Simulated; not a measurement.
A made-up structure of C2H5BO, singlet:

```xyz
9
angstrom
C 1.0247 1.1427 -0.1913
C -0.1218 0.4627 -0.2348
B -0.2235 -0.9692 0.3493
O -1.3652 -1.6995 0.3324
H 0.1456 -0.3843 -0.8133
H 1.1313 2.1474 -0.5901
H -0.9839 0.9496 -0.6948
H 0.7318 -1.4940 0.8504
H -2.1059 -1.2435 -0.0769
```

It is relaxed with PBE-D4/def2-SVP and then PBE0-D4/def2-TZVP. Atoms count as bonded within 1.22 times the sum of their covalent radii (H–H: 0.88 Å). The end point is not checked to be a true minimum.

Q: Does its bonding change? (Judge from chemistry; the calculation decides.)

A: Computed: Yes. Formed: C1–B3; broken: C2–B3, B3–H5.

Where it ends: The first stage lowers the energy by 4.75 eV in 25 steps. It ends as C₂H₅BO ([CH2][CH][BH][OH]):
```
9
angstrom
C -0.3111 0.3686 -0.2951
C 0.3817 0.4587 -1.4312
B -0.2670 -0.9183 0.5673
O -0.9526 -1.0590 1.7280
H 0.9924 -0.3715 -1.7749
H -0.9089 1.2316 0.0050
H 0.3736 1.3447 -2.0595
H 0.3940 -1.8596 0.2267
H -1.4689 -0.2834 1.9646
```

Labels in which every atom is bracketed show which atoms are joined, not bond orders.

For scale, one of the runs: PBE0-D4/def2-TZVP relaxation, 154 basis functions, launched by `dft run in.yaml --threads 2 --pin off --events-out ev --progress --plain --max-ram 4352MiB`. Hardware: 2 CPU threads of an Arm Neoverse V1, shared host. Wall time about 18 s.
